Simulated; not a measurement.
Question: Isoelectronic series with 2 electrons, each ion in its NIST ground configuration. All-electron calculation, scalar-relativistic Kohn-Sham, PBE, spin-polarised, spherical densities, point nucleus. Program: a radial shooting solver on a logarithmic mesh with Libxc functionals. Total energies (hartree) and orbital eigenvalues (Ry) (* marks an orbital that is empty in some or all of the ions):

| ion | configuration | E (hartree) | 2p* | 2s* | 1s |
|---|---|---|---|---|---|
| Ir75+ | [He] | -6434.3945 | -1484.896 | -1596.541 | -6339.435 |
| Pb80+ | [He] | -7406.0490 | -1698.778 | -1847.174 | -7302.610 |
| Fr85+ | [He] | -8474.7972 | -1929.252 | -2125.080 | -8362.225 |
| U90+ | [He] | -9651.8455 | -2176.906 | -2433.855 | -9529.335 |
| No100+ | [He] | -12393.2969 | -2726.396 | -3164.205 | -12247.59 |
| Bh105+ | [He] | -14003.0242 | -3029.708 | -3600.534 | -13843.36 |

Estimate the row of Bk95+ ([He]).

Answer: E (hartree) -10951.6381; 2p* -2442.386; 2s* -2778.162; 1s -10818.18.

Run times: 7 timed runs behind this took 0.05 s of wall time each, on one thread (processor not recorded).
